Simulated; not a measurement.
Cartesian coordinates in Å:
```
C -3.3679 -0.1968 -2.4367
Zn -1.9473 -0.4182 -1.1680
O -0.6676 -0.6760 0.0215
Si 0.7254 -0.0996 0.6372
C 1.2043 1.5085 -0.2050
C 0.5090 0.2090 2.4705
C 2.0862 -1.3577 0.3743
H -2.9923 -0.3051 -3.4559
H -4.1458 -0.9457 -2.2752
H -3.8179 0.7930 -2.3394
H 0.4326 2.2720 -0.0683
H 2.1376 1.9079 0.2024
H 1.3499 1.3647 -1.2799
H 1.4358 0.5688 2.9267
H -0.2675 0.9566 2.6542
H 0.2158 -0.7099 2.9851
H 2.2453 -1.5477 -0.6907
H 1.8303 -2.3090 0.8483
H 3.0341 -1.0147 0.7989
```

Charge 0, multiplicity 1.

(1) List the PBE/def2-TZVPP orbital energies in eV. (An estimate is asked.)

Results:

(1) The program gave: Occupied: -9407.29, -1778.92, -1133.86, -999.64, -999.64, -999.57, -509.23, -268.75, -267.99, -267.88, -267.88, -136.56, -126.03, -93.33, -93.28, -93.28, -83.42, -83.41, -83.27, -23.00, -17.20, -16.90, -16.40, -16.34, -12.70, -11.74, -11.73, -11.55, -11.55, -10.64, -9.82, -9.71, -9.65, -9.57, -9.55, -9.27, -9.19, -8.90, -8.60, -7.58, -7.54, -7.36, -6.25, -6.14. Lowest empty: -1.06, -0.50, -0.47, 0.52, 1.06, 1.62, 1.65, 1.88.
